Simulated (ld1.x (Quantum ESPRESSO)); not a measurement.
# Building the PAW potential for rhodium (Rh) (PBE, scalar-relativistic).

```json
{
 "Element": "Rh (Z = 45)",
 "Generator": "ld1.x (Quantum ESPRESSO) 7.5",
 "Type": "PAW",
 "Functional": "PBE",
 "Relativity": "scalar-relativistic",
 "Frozen core": "[Kr]",
 "Valence charge": "9",
 "Reference configuration": "4d8 5s1 5p0",
 "Partial waves": "5s (bound): rcut 1.55, rcutus 2.00 bohr; 5s channel at 1.45 Ry: rcut 1.55, rcutus 2.00 bohr; 5p (bound, empty): rcut 2.85, rcutus 3.55 bohr; 5p channel at 2.05 Ry: rcut 2.85, rcutus 3.55 bohr; 4d (bound): rcut 1.75, rcutus 2.20 bohr; 4d channel at 1.9 Ry: rcut 1.75, rcutus 2.20 bohr",
 "Local potential": "all-electron potential smoothed inside 2.75 bohr (lloc = -1)",
 "Core correction": "a·sin(br)/r model core inside 1.95 bohr",
 "Augmentation charge": "BESSEL, radius 1.45 bohr"
}
```

All-electron outer shells of the reference configuration (PBE, scalar-relativistic, ld1.x):

```csv
shell,level (eV),outermost node (bohr),outermost maximum (bohr)
4s,-82.49,0.47,0.88
4p,-50.42,0.47,0.94
4d,-5.94,0.46,1.14
5s,-4.30,1.19,2.63
5p,-0.85,1.35,3.93
```

Question: Is a potential produced?

Answer: No. ld1.x (Quantum ESPRESSO) 7.5 stopped with "run_pseudo: Errors in PS-KS equation": the pseudo-atom solver did not find the valence states with the expected number of nodes, which is the usual sign of a ghost state. Before that it printed "Warning: n=1, l=0 expected 0 nodes, found 1".

The calculation behind this lasted 0.49 s of wall time on one thread (processor not recorded).
